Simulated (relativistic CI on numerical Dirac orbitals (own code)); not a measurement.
Energy levels of Es49+

These numbers are calculated, not measured: Dirac-Coulomb-Breit CI, separate exchange-only KLI orbitals for each configuration, model QED, unscaled Slater integrals (own radial code, finite nucleus).

Configuration list (outside the closed core [Ar] 3d10): 4s2 4p6 4d10 4f4, 4s2 4p6 4d9 4f5, 4s2 4p6 4d10 4f3 5s, 4s2 4p5 4d10 4f5, 4s2 4p6 4d10 4f3 5p, 4s2 4p6 4d10 4f2 5s2, 4s 4p6 4d10 4f5, 4s2 4p6 4d10 4f2 5s 5p, 4s2 4p6 4d9 4f4 5s, 4s2 4p6 4d10 4f3 5d, 4s2 4p6 4d10 4f2 5p2, 4s2 4p6 4d9 4f3 5s2, 4s2 4p6 4d10 4f2 5s 5d, 4s2 4p6 4d10 4f3 5f, 4s2 4p6 4d10 4f2 5p 5d, 4p6 4d10 4f6, 4s2 4p6 4d10 4f3 5g, 4s2 4p6 4d10 4f3 6s, 4s2 4p5 4d10 4f3 5s2, 4s2 4p6 4d10 4f3 6d. Levels of other configurations are missing.

The lowest level is 4s2 4p6 4d10 4f4 5I_4, with 41 % of that term; Hund's rules for 4s2 4p6 4d10 4f4 give 5I with J = 4, in agreement.

```tsv
No.	Configuration	Term	J	E (eV)	%	Next component (%)	Landé g	Lifetime (s)
1	4s2 4p6 4d10 4f4	5I	4	0.0000	41	38 3H	0.764	
2	4s2 4p6 4d10 4f4	3F	2	6.6142	37	17 3D	0.858	1.78e+01
3	4s2 4p6 4d10 4f4	5I	5	17.5926	70	24 3H	0.938	9.40e-06
4	4s2 4p6 4d10 4f4	3P	0	20.3396	58	30 5D		9.85e-02
5	4s2 4p6 4d10 4f4	5I	4	21.5325	34	20 3G	0.952	1.12e-05
6	4s2 4p6 4d10 4f4	5F	1	22.9661	60	34 3D	0.251	2.11e-05
7	4s2 4p6 4d10 4f4	3K	6	23.0921	42	33 5I	0.968	4.95e-04
8	4s2 4p6 4d10 4f4	3L	7	24.2326	36	35 3K	0.985	8.21e-02
9	4s2 4p6 4d10 4f4	3G	3	24.7443	45	24 5F	0.956	2.72e-05
10	4s2 4p6 4d10 4f4	3M	8	24.9755	32	26 1L	0.998	5.44e-01
11	4s2 4p6 4d10 4f4	5G	2	25.2188	41	15 3D	0.766	2.19e-05
12	4s2 4p6 4d10 4f4	5G	3	26.0779	39	30 3F	1.060	9.00e-06
13	4s2 4p6 4d10 4f4	3P	2	27.3455	30	22 5S	1.320	5.48e-05
14	4s2 4p6 4d10 4f4	3G	5	29.8169	24	23 3I	1.054	7.73e-05
15	4s2 4p6 4d10 4f4	3F	4	33.7184	27	22 1G	1.121	1.03e-04
16	4s2 4p6 4d10 4f4	5D	1	36.7130	62	38 3P	1.492	1.47e-05
17	4s2 4p6 4d10 4f4	5G	4	38.6991	25	18 3H	1.099	4.29e-05
18	4s2 4p6 4d10 4f4	5I	6	38.7874	51	25 3K	1.013	5.84e-06
19	4s2 4p6 4d10 4f4	3H	6	39.9164	28	27 3K	1.047	2.57e-05
20	4s2 4p6 4d10 4f4	3G	5	41.8137	26	24 5G	1.138	5.73e-05
21	4s2 4p6 4d10 4f4	5I	7	41.8605	50	35 3L	1.044	9.23e-06
22	4s2 4p6 4d10 4f4	5D	2	42.3293	39	15 3F	1.286	3.89e-05
23	4s2 4p6 4d10 4f4	5D	3	42.4793	27	24 3F	1.161	6.73e-05
24	4s2 4p6 4d10 4f4	3M	8	43.3537	39	30 5I	1.061	1.05e-05
25	4s2 4p6 4d10 4f4	3H	4	44.3974	28	19 5G	0.996	4.55e-06
26	4s2 4p6 4d10 4f4	3G	5	44.9758	17	17 3I	1.064	6.42e-06
27	4s2 4p6 4d10 4f4	5F	2	45.4323	55	33 1D	0.977	5.82e-06
28	4s2 4p6 4d10 4f4	3G	3	45.8117	45	27 5F	0.956	6.44e-06
29	4s2 4p6 4d10 4f4	3P	1	46.9697	62	25 5F	1.010	8.65e-06
30	4s2 4p6 4d10 4f4	3M	9	47.5960	72	28 3L	1.031	1.35e-05
```

Energies count from the lowest computed level; lifetimes are radiative, by E1, M1, E2, M2 decay to levels of this space only.

The mean weight of the leading LS term, summed over parents, in these 30 levels is 41 %, and that of the leading jj configuration (from the same eigenvectors) 91 %, so jj coupling describes them better and the LS labels are nominal.

At this charge energies of transitions that change n are usually good to better than 1 %, and those within a shell (Δn = 0) to a few per cent.

LS names give the leading component of a level, which can be under half, so a name can repeat, a term be missing and a line seem to break the LS rules.

Timing: the run behind this took 11 s of wall time on one thread (processor not recorded).
